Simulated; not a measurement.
CH$_{2}$BrFO$_{2}$Si (`O=CO[SiH](F)Br`). The species carries charge 0 and has multiplicity 1.

```xyz
8

O    -0.309    0.754    1.745
C    -0.462    1.291    0.690
O    -0.184    0.723   -0.492
Si    0.437   -0.822   -0.571
F     0.806   -0.978   -2.099
Br   -1.088   -2.300   -0.067
H    -0.846    2.311    0.552
H     1.646   -0.979    0.242
```

Task: What are the harmonic wavenumbers in cm⁻¹ at PBE0-D4/def2-TZVP (finite differences of forces, unscaled)? (Estimate.)

Result: Computed: 65, 109, 152, 220, 256, 319, 469, 727, 782, 815, 831, 940, 1057, 1213, 1392, 1826, 2326, 3073.

Task: Is this a minimum?

Result: Yes, all 18 modes are real.

Task: Give the ideal-gas thermochemistry at 298.15 K and 1 bar (rigid rotor, harmonic oscillator; point group C1, symmetry number 1).

Result: Zero-point energy 99.1 kJ/mol; H(298) − E = 120.2 kJ/mol; entropy 365.6 J/(mol·K), of which translation 173.1, rotation 121.1, vibration 71.4; G(298) − E = 11.2 kJ/mol. Modes under 100 cm⁻¹ are hindered rotations or soft bends, so the harmonic entropy is rough.

Wall times of runs on this molecule (8 atoms): PBE0-D4/def2-TZVP relaxation, 62 s; PBE0-D4/def2-TZVP vibrational analysis, 3.4 min. They ran on 4 threads of Arm Neoverse V1 (where recorded). Some hosts were shared with other jobs. The program was a development build.
